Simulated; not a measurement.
Values are calculated unless marked as measured or tabulated.
Effect of the nuclear size on neutral livermorium, [Rn] 5f14 6d10 7s2 7p4. Code: a radial shooting solver on a logarithmic mesh with Libxc functionals. Model: Dirac Kohn-Sham, BLYP, spin-unpolarised, spherical densities, finite nucleus; open shells are shared between the two j in proportion to 2j + 1; Fermi nuclear charge, rms radius 6.12 fm. The rms radius is varied about that value; shifts are against it.

\begin{tabular}{lrrrrrrrrr}
rms radius (fm) & total energy shift (eV) & density at nucleus (e/bohr^3) & 1s1/2 shift (meV) & 2s1/2 shift (meV) & 6s1/2 shift (meV) & 6p1/2 shift (meV) & 7s1/2 shift (meV) & 7p1/2 shift (meV) & 7p3/2 shift (meV) \\ \hline
4.9899 & -1430 & 6.23e+07 & -496000 & -111000 & -618 & -106 & -95.4 & -9.33 & 4.06 \\
5.8716 & -316 & 5.275e+07 & -110000 & -24600 & -137 & -23.5 & -21.1 & -2.08 & 0.901 \\
6.1226 & 0 & 5.053e+07 & 0.000 & 0.000 & 0.000 & 0.000 & 0.000 & 0.000 & 0.000 \\
6.3675 & 308 & 4.855e+07 & 107000 & 24000 & 133 & 23.0 & 20.5 & 2.03 & -0.880 \\
7.543 & 1790 & 4.08e+07 & 621000 & 139000 & 768 & 134 & 118 & 11.8 & -5.11 \\
\end{tabular}

Slopes of the eigenvalues against <r^2> in GHz/fm^2, as finite differences over the two radii next to the reference (eigenvalue slopes, not the field-shift constants of lines): 1s1/2 8640000, 2s1/2 1940000, 6s1/2 10700, 6p1/2 1850, 7s1/2 1660, 7p1/2 164, 7p3/2 -70.9.

Timing: 5 timed runs behind this needed 0.31 s of wall time each, on one thread (processor not recorded).
